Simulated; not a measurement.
The numbers below are computed, except where a source is named.
Exchange energies: the exact (Fock) value of the Kohn-Sham orbitals and density-functional approximations, in hartree. Species: Bh [Rn] 5f14 6d5 7s2; Sb [Kr] 4d10 5s2 5p3; Ti10+ [Ne] 3s2; Cn [Rn] 5f14 6d10 7s2. Code: a radial shooting solver on a logarithmic mesh with Libxc functionals. Model: non-relativistic Kohn-Sham, PBE, spin-polarised, spherical densities, point nucleus. Every spin shell is full or empty, so the densities are truly spherical. Functionals are evaluated on that one density, not self-consistently.

functional	Bh	Sb	Ti10+	Cn
exact	-553.071	-163.751	-34.7100	-595.266
LDA	-534.66	-155.85	-31.952	-575.72
B88	-553.32	-163.77	-34.708	-595.39
AM05	-535.48	-156.38	-32.305	-576.56
SOGGA	-544.20	-160.03	-33.484	-585.76
B86b	-552.91	-163.73	-34.734	-594.94
revTPSS	-548.18	-162.23	-34.517	-589.92
SCAN	-552.91	-164.02	-34.776	-594.91
r2SCAN	-551.70	-163.57	-34.675	-593.63
TASK	-544.08	-160.10	-33.618	-585.65

Timing: 4 timed runs behind this needed 0.17 to 0.55 s of wall time each, on one thread (processor not recorded).
